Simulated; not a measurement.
Input for the program:
Input:
```yaml
crystal:
  periodic: [false, false, false]
  atoms:
    - {symbol: C, position_ang: [0.05077793, 0.58558918, 0.01134278]}
    - {symbol: O, position_ang: [0.06582174, -0.59411259, -0.01340927]}
    - {symbol: H, position_ang: [-0.83124157, 1.23936563, 0.03921745]}
basis:
  gaussian:
    orbitals: def2-SVP
hamiltonian:
  xc: cam_b3lyp
magnetization: {spin_polarized: true, initial_magnetization: 1}
```

Question: Estimate the number of basis functions that CAM-B3LYP/def2-SVP run with an electronic-structure code returns for this input.

Answer: 33

Question: What is the computed <S^2> (CAM-B3LYP/def2-SVP)?

Answer: 0.753

Question: Predict the total energy from CAM-B3LYP/def2-SVP.

Answer: -113.7177 Eh
